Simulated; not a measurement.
The numbers below are computed, except where a source is named.
Species: the selenium ion Se13+. Configuration: [Ne] 3s2 3p(1/2: 1, 3/2: 4) 3d(3/2: 4, 5/2: 0) (not the ground configuration).

Level of theory: Dirac Kohn-Sham, relativistic LDA (MacDonald-Vosko exchange, VWN5 correlation), spin-unpolarised, spherical densities, finite nucleus; Fermi nuclear charge, rms radius 4.14 fm (a radial shooting solver on a logarithmic mesh with Libxc functionals).

Energy parts (eV):
total: -63770.817
kinetic: 65215.380
electron-nucleus: -145688.122
Hartree: 18582.269
exchange-correlation: -1880.345

Orbitals (lengths in bohr, moments of r in powers of bohr; <r^-3> diverges for s and p1/2):
orbital  occ.  eigenvalue (eV)  <r^-3>  small-component weight
1s1/2       2        -12840.17       -                1.51e-02
2s1/2       2        -1999.631       -                2.98e-03
2p1/2       2        -1839.164       -                2.97e-03
2p3/2       4        -1797.506    1177                2.91e-03
3s1/2       2        -558.8494       -                8.48e-04
3p1/2       1        -503.2448       -                8.12e-04
3p3/2       4        -495.8199   211.9                7.97e-04
3d3/2       4        -402.3937   30.14                7.12e-04
3d5/2       0        -401.0138   29.31                7.08e-04

The highest occupied level is 3d3/2 at -402.39 eV. The density falls to 0.001 e/bohr^3 at r = 1.51 bohr. The electron density at the nucleus is 3.943e+04 e/bohr^3. Summed over all electrons, <r^2> = 3.741 bohr^2, which gives a Langevin (diamagnetic) susceptibility term of -2.96 x 10^-6 cm^3/mol.

Cost: the calculation behind this took 0.05 s of wall time on one thread (processor not recorded).
